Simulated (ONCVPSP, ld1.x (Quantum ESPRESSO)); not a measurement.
# Pseudopotentials across the periodic table

Generated with ld1.x 7.5 (TM, RRKJ, ultrasoft, PAW), atompaw 4.2 or ONCVPSP 4.0.1. The cutoff is in Ry: for ld1.x and atompaw files where the sum of valence levels is converged to 10 mRy in a Bessel basis, for ONCV files where the hardest occupied wave has 1 mHa per electron of residual kinetic energy. The error is the largest all-electron minus pseudo excitation energy over each file’s own four to seven test configurations (ionisations up to +4, promotions, holes and added fractions of an electron), all of which were solved. The labels leave out finer settings (local radius, basis sizes, second energies), which also bear on the numbers. Spin-polarised tests are not counted. The rows are a selection from randomly drawn settings: files with unsolved tests, undetermined cutoffs or missed reference levels are left out.

| element | potential | cutoff (Ry) | largest error (meV) | bound ghosts |
| --- | --- | --- | --- | --- |
| V | ONCV, PBE, scalar-relativistic, rc 1.65/1.00/2.30 (spd), local smoothed, core correction yes, reference 3s2 3p6 3d3 4s2, qcut 9.2/7.8/8.1, projectors 2/1/2 | 55 | -191 | none |
| Fe | ONCV, PBE, fully relativistic, rc 1.50/1.35/1.55 (spd), local smoothed, core correction no, reference 3s2 3p6 3d7 4s1, qcut 6.1/12.9/8, projectors 2/2/2 | 69 | +33 | none |
| Nb | ONCV, revPBE, fully relativistic, rc 1.65/2.10/1.70/2.15 (spdf), local smoothed, core correction yes, reference 4s2 4p6 4d4 5s0.5, qcut 9/7.4/5.3/4.9, projectors 2/2/2/2 | 48 | -3.1 | none |
| Pd | RRKJ, PBE, scalar-relativistic, rc 1.38/1.40/1.95 (spd), local d, core correction no, reference 4s2 4p6 4d10 5s0 5p0 | 70 | +205 | none |
| Pm | ONCV, PBE, scalar-relativistic, rc 2.65/2.00/3.00 (spd), local smoothed, core correction no, reference 5s2 5p6 5d2 6s1, qcut 5.4/5.6/5.8, projectors 2/2/2 | 25 | -171 | none |
| Ir | ONCV, PBE, fully relativistic, rc 1.62/1.70/1.32 (spd), local smoothed, core correction yes, reference 5s2 5p6 5d7 6s1, qcut 7/7.7/5.4, projectors 2/2/2 | 38 | -24 | none |
| Fr | ONCV, PBE, scalar-relativistic, rc 2.70/2.95/2.35 (spd), local smoothed, core correction yes, reference 6s2 6p6 7s0.5, qcut 5.8/4.4/4.5, projectors 2/1/1 | 18 | -2.4 | none |

(1) Fill in the row for Tl: PAW, PBE, scalar-relativistic, rc 2.05/2.75/1.95 (spd), local smoothed, core correction yes, reference 5d10 6s1 6p0.

(2) Fill in the row for O: ONCV, PBEsol, scalar-relativistic, rc 0.95/1.85/1.45 (spd), local smoothed, core correction yes, reference 2s2 2p4, qcut 5.5/6.9/7.7, projectors 2/2/2.

(3) Fill in the row for Ta: ONCV, PBE, scalar-relativistic, rc 1.75/1.55/2.10 (spd), local smoothed, core correction yes, reference 5s2 5p6 5d3 6s1, qcut 9.1/8.3/8.6, projectors 2/1/2.

## Answers

(1) cutoff 35 Ry, largest error +25 meV, bound ghosts: none.

(2) cutoff 409 Ry, largest error +2199 meV, bound ghosts: none.

(3) cutoff 50 Ry, largest error -6.7 meV, bound ghosts: none.

Time and hardware: 10 timed runs behind this took 2.5 to 9.8 s of wall time each (median 6.2 s), on one thread (processor not recorded).
